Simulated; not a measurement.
Dispersion coefficients C6 (hartree bohr^6) between ground-configuration atoms and ions, from the Casimir-Polder integral (3/pi) of alpha_A(iw) alpha_B(iw). All-electron calculation, scalar-relativistic Kohn-Sham, LDA (Slater exchange, Perdew-Wang correlation), spin-polarised, spherical densities, finite nucleus; open shells are filled with parallel spins first (spin-orbit coupling, left out, can overturn this in heavy ions); Fermi nuclear charge, rms radius of each element as measured or else 0.836 A^(1/3) + 0.57 fm. Program: a radial shooting solver on a logarithmic mesh with Libxc functionals. Response by self-consistent Sternheimer equations with the Hartree and adiabatic LDA kernel, the relativistic mass of each level held fixed and spin-orbit coupling left out. For heavy and open-shell atoms this level of theory can miss by tens of per cent.

C6,Si,Ra+,Sg2+,Tb+,Sr3+,P,Th+
Si,343.2,,,,,,
Ra+,589.7,1057,,,,,
Sg2+,230.0,389.9,178.4,,,,
Tb+,423.8,758.2,280.7,544.5,,,
Sr3+,63.11,106.7,55.33,76.91,18.72,,
P,264.7,447.5,186.2,321.6,53.31,208.3,
Th+,628.4,1095,424.7,787.4,117.9,483.5,1158

Static polarisabilities (bohr^3): Si ([Ne] 3s2 3p2) 41.93, Ra+ ([Rn] 7s1) 94.72, Sg2+ ([Rn] 5f14 6d3 7s1) 21.18, Tb+ ([Xe] 4f9 6s1) 65.80, Sr3+ ([Ar] 3d10 4s2 4p5) 4.503, P ([Ne] 3s2 3p3) 27.95, Th+ ([Rn] 6d1 7s2) 81.91. The combination rule 2 Ca Cb / ((alpha_b/alpha_a) Ca + (alpha_a/alpha_b) Cb) gives 364.7 for Sg2+-Ra+, against 389.9 from the integral.

Time and hardware: 7 timed runs behind this took 0.4 to 2.1 s of wall time each (median 1.5 s), on one thread (processor not recorded).
